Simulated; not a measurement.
A set of 12 reactions (ligand exchange), with CCSD(T)/CBS values in kJ/mol:

| reaction | ΔE |
| --- | --- |
| `CO[SiH2]F` + `CO[SiH](F)S` → `CO[SiH](F)S[SiH2]F` + CH₃OH | 41.3 |
| `[CH3][Zn][S][Si](F)(F)F` + PH₃ → `[CH3][Zn][PH2]` + `F[Si](F)(F)S` | 75.1 |
| `BC(C)O[SiH3]` + `N[SiH2][SiH3]` → `BN[SiH2][SiH3]` + `CCO[SiH3]` | -151.5 |
| `[F][Zr]([F])([Cl])[Cl]` + CH₃SH → `C[S][Zr]([F])([F])[Cl]` + HCl | 67.1 |
| `CC[N](C)[Zr]([O]C)([O]C)[O]C` + CH₃OH → `C[O][Zr]([O]C)([O]C)[O]C` + `CCNC` | -68.6 |
| `CC[BH][AlH][CH3]` + `N[SiH3]` → `CCBN[SiH3]` + `[CH3][AlH2]` | -174.5 |
| `CC(C)[O][GaH][OH]` + H–F → `CC(C)[O][GaH][F]` + H₂O | -30.8 |
| `N[SiH2][InH2]` + `C[SeH]` → `C[Se][InH2]` + `N[SiH3]` | -99.8 |
| `[AlH2][BH][GeH3]` + `[SiH3][SiH2]S` → `[SiH3][SiH2][S][GeH3]` + `[BH2][AlH2]` | -46.0 |
| `B[CH](O)[GeH3]` + `C[SiH](O)F` → `BO[SiH](C)F` + `O[CH2][GeH3]` | -112.6 |
| `[F][GeH]([Cl])[O][SiH3]` + HBr → `[F][GeH]([Cl])[Br]` + `O[SiH3]` | -17.7 |
| `[NH2][Al]([NH2])[Cl]` + NH₃ → `[NH2][Al]([NH2])[NH2]` + HCl | 89.6 |

Isolated molecules relaxed with PBE0-D4/def2-TZVP; ΔE leaves out vibrations. CBS: MP2 limit from def2 TZ/QZ plus the TZ coupled-cluster correction, frozen cores. This one scheme is used for every species. Functionals use def2-TZVPP. B3LYP here is the variant with VWN-RPA as its local correlation; programs differ in this. def2 core potentials past Kr. For Br, Ga, Ge, In, Se, Zr outer-core shells are correlated without core-valence functions, which leaves a few kJ/mol of doubt a bond. Scalar relativity is left out up to krypton. One conformer a species, not always the lowest. Close contacts that the SMILES don't draw, and that count in the energies: H···Zr 2.61 Å in `C[S][Zr]([F])([F])[Cl]`.

**Question.** Give the mean, mean absolute and largest difference (level minus CCSD(T)/CBS, kJ/mol) for: PBE-D4, r2SCAN-D4, PBE0-D4, B3LYP-D4, ωB97M-V, PBE, r2SCAN, HF/def2-TZVPP, SCS-MP2/def2-TZVPP, CCSD(T)/def2-TZVPP, HF/def2-QZVPP, MP2/def2-QZVPP, MP2/CBS(def2), CCSD/CBS(def2). (Best estimate.)

**Answer.** Computed: 
```tsv
level	mean	mean absolute	largest
PBE-D4	0.7	7.6	24.3
r2SCAN-D4	0.2	4.2	13.2
PBE0-D4	0.3	5.6	13.3
B3LYP-D4	-1.5	3.4	-7.3
ωB97M-V	-0.6	3.7	-7.2
PBE	0.3	9.4	22.3
r2SCAN	-0.1	4.8	12.9
HF/def2-TZVPP	-3.7	15.6	-43.2
SCS-MP2/def2-TZVPP	-1.5	4.1	-8.4
CCSD(T)/def2-TZVPP	0.4	2.2	4.7
HF/def2-QZVPP	-3.8	16.2	-44.9
MP2/def2-QZVPP	-1.7	2.9	-8.4
MP2/CBS(def2)	-1.8	3.6	-8.5
CCSD/CBS(def2)	-0.1	2.3	-7.1
```

The largest T1 diagnostic in the set is 0.017, for `[F][Zr]([F])([Cl])[Cl]` (customary mark 0.02).

CCSD(T)/CBS is a level of theory with its own doubt, and the functionals carry their triple-zeta basis error, so these figures describe this set and don't rank the functionals.

Wall times of runs on species here (2 to 28 atoms): PBE-D4/def2-TZVPP single point (45 runs), 0.2 to 13 s each on 2 to 11 threads, plus one NVIDIA H100 GPU for 7 of the runs; r2SCAN-D4/def2-TZVPP single point (45 runs), 0.45 to 18 s each on 2 to 11 threads, plus one NVIDIA H100 GPU for 7 of the runs; MP2/def2-QZVPP single point (31 runs), 4.3 to 56 s each on 2 to 11 threads, plus one NVIDIA H100 GPU for 6 of the runs; PBE0-D4/def2-TZVP vibrational analysis (35 runs), 0.8 s to 7.5 min each on 2 to 4 threads, plus one NVIDIA H100 GPU for 2 of the runs. They ran on various AMD EPYC, Arm Neoverse and Intel Xeon processors (where recorded). Some hosts and some GPUs were shared with other jobs. The program was a development build.
